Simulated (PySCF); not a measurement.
The vertical singlet excitations below were computed for one of the candidates. Method used: TDDFT CAM-B3LYP/def2-SVPD, vertical, gas phase, core orbitals frozen in the response (PySCF 2.14.0, density-fitted response routines). Geometries: GFN2-xTB, one conformer each.

```tsv
state	E (eV)	f
S1	5.44	0.141
S2	6.09	0.0056
S3	6.16	0.0002
S4	6.46	0.682
S5	6.62	0.0055
S6	6.87	0.026
S7	7.34	0.012
S8	7.49	0.0012
```

Orbital energies (eV): HOMO-3 -11.22, HOMO-2 -10.49, HOMO-1 -8.55, HOMO -7.50, LUMO 0.58, LUMO+1 1.39, LUMO+2 1.70.

Problem. Which candidate is it? All have the formula C7H8O.
A. `CC/C=C\C#CC=O`
B. `O=C[C@@]12C=CC[C@@H]1C2`
C. `C/C=C\c1ccoc1`

Solution. C. Its S1, at 5.44 eV, is the highest among the candidates; the nearest of the others has S1 at 4.29 eV. S1 is HOMO→LUMO (96%). Löwdin shares by element: HOMO carbon 68% or more (atoms not listed hold the other 32%); LUMO carbon 67% or more (atoms not listed hold the other 33%). At the same level the other candidates give, for their lowest levels:
- `CC/C=C\C#CC=O`: 3.80 eV (f 0.000); 4.45 eV (f 0.000); 4.75 eV (f 0.508); 6.28 eV (f 0.001); 6.94 eV (f 0.129); T1 2.96 eV; HOMO -8.64, LUMO -1.27 eV
- `O=C[C@@]12C=CC[C@@H]1C2`: 4.29 eV (f 0.000); 5.69 eV (f 0.025); 6.53 eV (f 0.176); 6.87 eV (f 0.017); 6.93 eV (f 0.131); T1 3.74 eV; HOMO -8.34, LUMO 0.24 eV

Shape of the structure used: `[CH3:1]/[CH:2]=[CH:3]\[c:4]1[cH:5][cH:6][o:7][cH:8]1`: C2–C3–C4–C5 179°.
Triplets come from the Tamm–Dancoff approximation.

Timing: 3 timed runs behind this (TDDFT CAM-B3LYP/def2-SVPD; inputs of 16 atoms) took 80 to 88 s of wall time each, on one thread of Arm Neoverse N1 or Intel Xeon at 2.7 GHz. The hosts were shared, so the times are rough.
